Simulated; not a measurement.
Problem. All-electron calculation, scalar-relativistic Kohn-Sham, LB94 model potential, spin-unpolarised, spherical densities, finite nucleus; Fermi nuclear charge, rms radius of each element as measured or else 0.836 A^(1/3) + 0.57 fm. Program: a radial shooting solver on a logarithmic mesh with Libxc functionals. Response by self-consistent Sternheimer equations with the Hartree and adiabatic LDA kernel, the relativistic mass of each level held fixed and spin-orbit coupling left out. For heavy and open-shell atoms this level of theory can miss by tens of per cent. Rank Cf4+, Cf+, Cf2+, Cf, Cf6+, Cf5+, Cf3+ (NIST ground configurations) by static dipole polarisability, largest first.

Solution. Cf 86.90, Cf+ 36.97, Cf2+ 10.53, Cf3+ 7.478, Cf4+ 5.845, Cf5+ 4.796, Cf6+ 4.055 bohr^3.

Timing: 7 timed runs behind this took 1.1 to 4.7 s of wall time each (median 1.2 s), on one thread (processor not recorded).
